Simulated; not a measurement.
All-electron atom: the polonium ion Po+ in [Hg] 6p3. Calculated with a radial shooting solver on a logarithmic mesh with Libxc functionals: Dirac Kohn-Sham, BLYP, spin-unpolarised, spherical densities, finite nucleus; open shells are shared between the two j in proportion to 2j + 1; Fermi nuclear charge, rms radius 5.5211 fm.

Spin-orbit splittings of the eigenvalues, e(l+1/2) - e(l-1/2), with zeta = 2 splitting/(2l+1) and mean radii in bohr:

| shell | occ. | splitting (eV) | zeta (eV) | <r> j=l-1/2 | <r> j=l+1/2 |
|---|---|---|---|---|---|
| 2p | 6 | 2457 | 1638 | 0.05291 | 0.06208 |
| 3p | 6 | 551.9 | 368.0 | 0.1587 | 0.1754 |
| 3d | 10 | 116.6 | 46.63 | 0.1521 | 0.1571 |
| 4p | 6 | 137.0 | 91.31 | 0.3704 | 0.4053 |
| 4d | 10 | 25.56 | 10.22 | 0.4079 | 0.4190 |
| 4f | 14 | 5.979 | 1.708 | 0.4262 | 0.4322 |
| 5p | 6 | 27.20 | 18.14 | 0.8591 | 0.9468 |
| 5d | 10 | 3.452 | 1.381 | 1.152 | 1.191 |
| 6p | 3 | 2.802 | 1.868 | 2.415 | 2.731 |

Run time: the calculation behind this needed 0.19 s of wall time on one thread (processor not recorded).
